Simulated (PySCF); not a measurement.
Job file and geometry (Å, from GFN2-xTB) of an NMR shielding run on SMILES ClB[C@@H]1C[C@]12CCO2, C5H8BClO, GIAO PBE0/pcSseg-1 NMR shielding, non-relativistic, gas phase in PySCF 2.14.0, density-fitted response routines; density fitting, a coarse starting grid and PySCF grid level 2 are the driver's defaults:

```
$ OMP_NUM_THREADS=1 python probes_run.py task.json out

{"job": {"kind": "nmr", "xc": "PBE0", "basis": "pcSseg-1"}, "charge": 0, "multiplicity": 1}
Cl    -2.207180    -0.264270     1.864643
B     -1.978513     0.949151     0.689879
C     -1.109159     0.661406    -0.546755
C     -0.923872    -0.756095    -1.103315
C      0.209255    -0.104588    -0.429575
C      0.977148    -0.504696     0.813216
C      2.188705     0.019550     0.033679
O      1.370733     0.344381    -1.096169
H     -2.484473     1.991947     0.870050
H     -1.055156     1.432080    -1.307930
H     -0.891919    -0.858691    -2.176348
H     -1.427809    -1.555747    -0.580827
H      0.730308     0.041054     1.719958
H      0.979862    -1.573090     1.016049
H      2.668054     0.909924     0.447705
H      2.946418    -0.723375    -0.225671
```

Question: Write the output of this run.

Answer: 
```
coarse grid: 14192 points
cycle   1  E = -754.9088958040  dE =  1.316e+00  |g| = 5.875e-01  |ddm| = 3.608e+00
cycle   2  E = -754.8475051807  dE =  6.139e-02  |g| = 8.435e-01  |ddm| = 1.164e+00
cycle   3  E = -754.9766792763  dE = -1.292e-01  |g| = 1.107e-01  |ddm| = 7.602e-01
cycle   4  E = -754.9789097524  dE = -2.230e-03  |g| = 3.639e-02  |ddm| = 1.180e-01
cycle   5  E = -754.9791955137  dE = -2.858e-04  |g| = 8.620e-03  |ddm| = 3.792e-02
cycle   6  E = -754.9792112831  dE = -1.577e-05  |g| = 2.856e-03  |ddm| = 1.077e-02
cycle   7  E = -754.9792130456  dE = -1.763e-06  |g| = 6.227e-04  |ddm| = 3.303e-03
final grid: 133184 points
cycle   8  E = -755.0358430244  dE = -3.935e-05  |g| = 1.261e-02  |ddm| = 3.453e-02
cycle   9  E = -755.0358051422  dE =  3.788e-05  |g| = 1.911e-02  |ddm| = 2.275e-02
cycle  10  E = -755.0358742515  dE = -6.911e-05  |g| = 1.722e-03  |ddm| = 1.414e-02
cycle  11  E = -755.0358748209  dE = -5.694e-07  |g| = 2.982e-04  |ddm| = 1.691e-03
cycle  12  E = -755.0358748388  dE = -1.790e-08  |g| = 9.772e-05  |ddm| = 3.762e-04
cycle  13  E = -755.0358748409  dE = -2.105e-09  |g| = 3.394e-05  |ddm| = 1.274e-04
cycle  14  E = -755.0358748411  dE = -2.599e-10  |g| = 6.161e-06  |ddm| = 3.315e-05
converged SCF energy = -755.0358748411

GIAO shielding tensors (ppm)
atom      isotropic    diamagn.    paramagn.     s11        s22        s33       span
  0 Cl     692.476    1149.186    -456.710    379.567    588.131   1109.731    730.163
  1 B       30.767     192.174    -161.408    -42.569     23.718    111.151    153.719
  2 C      155.578     255.442     -99.864     99.374    169.898    197.462     98.088
  3 C      160.315     254.250     -93.934    143.005    160.447    177.494     34.490
  4 C      103.326     246.492    -143.166     54.182     89.974    165.822    111.640
  5 C      155.312     248.960     -93.648    137.040    147.439    181.457     44.417
  6 C      118.997     247.649    -128.652     91.706     97.614    167.672     75.966
  7 O      267.176     398.316    -131.140    190.531    264.779    346.218    155.687
  8 H       24.603      28.389      -3.786     23.575     24.209     26.024      2.450
  9 H       30.019      32.135      -2.116     24.941     27.883     37.232     12.291
 10 H       30.173      31.171      -0.998     25.300     26.985     38.233     12.933
 11 H       30.420      32.124      -1.704     25.151     29.658     36.452     11.301
 12 H       28.815      30.840      -2.025     25.156     29.068     32.221      7.065
 13 H       28.725      30.261      -1.535     25.894     27.242     33.041      7.147
 14 H       27.003      29.132      -2.129     24.194     24.689     32.127      7.932
 15 H       27.002      28.655      -1.653     24.189     24.663     32.155      7.966
```

Size and cost of the density-fitted run: 183 basis functions, 64 s wall time on 1 thread of an Arm Neoverse N1, shared host; peak memory 0.88 GiB.
